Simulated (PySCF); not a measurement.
**SiGeH6NClO**

The system: SiGeH6NClO, a small molecule; neutral, singlet. The structure, one conformer, was relaxed in the gas phase by PBE0-D3(BJ)/def2-SVP. No frequency run checks that it is a minimum.

SMILES: N[Si](O)(Cl)[GeH3]

Coordinates in Å:
```
Si1    -0.354    0.178    0.610
Ge2    -0.067   -0.027   -1.735
Cl3    -2.378   -0.099    0.997
N4      0.679   -0.944    1.398
O5     -0.062    1.697    1.211
H6     -1.077    0.858   -2.483
H7     -0.283   -1.491   -2.168
H8      1.357    0.387   -2.160
H9      0.793   -1.872    1.002
H10     0.675   -0.989    2.414
H11     0.871    1.931    1.259
```

Shieldings: GIAO PBE0/pcSseg-2. Shifts are against computed references at the same level: H TMS (σ 31.24 ppm), Si TMS (σ 341.3 ppm). Core levels by delta-SCF with SCAN, pcX-2 on the ionised atom and pcseg-1 elsewhere, spin-free X2C (2p3/2 is the spin-free 2p value less a third of a first-order spin-orbit splitting); from the vacuum level, for chosen atoms.

(1) Give the shieldings and core levels atom by atom.

(2) By CAM-B3LYP/def2-SVPD (TDDFT singlets, Tamm-Dancoff triplets, ionisation by delta-SCF), where does absorption start, and what does vertical ionisation take?

## Answers

(1) 
```csv
atoms,bonded to,σ (ppm),δ (ppm),core level (eV)
Si1,1 Cl + 1 Ge + 1 N + 1 O,340.9,0.4,2p3/2 108.00
Ge2,1 Si + 3 H,1685.3,-,-
Cl3,1 Si,814.4,-,2p3/2 205.55
N4,1 Si + 2 H,212.0,-,1s 405.14
O5,1 Si + 1 H,256.3,-,1s 538.73
H6 H7 H8,1 Ge,27.79,3.46,-
H9,1 N,30.00,1.25,-
H10,1 N,29.89,1.35,-
H11,1 O,29.77,1.47,-
```

Values are those of this one static structure, with the three H of a rotating XH3 group averaged; atoms that internal rotation interchanges would show their mean in an NMR spectrum.

(2) The lowest singlet lies at 6.92 eV (f 0.032), the strongest of the first 6 at 7.47 eV (f 0.157), the lowest triplet at 6.36 eV; vertical ionisation takes 10.12 eV.

Shieldings and excitations lack spin-orbit coupling, which matters at and next to atoms heavier than Zn.

Time and hardware: 3 timed runs behind this (inputs of 11 atoms) took 28 s to 2.2 min of wall time each, on one thread of Arm Neoverse V2. Of these: PBE0/pcSseg-2 NMR shielding, 56 s; TDDFT CAM-B3LYP/def2-SVPD, 2.2 min. The times give a sense of scale, and aren't a controlled comparison. The hosts were shared, so the times are rough.
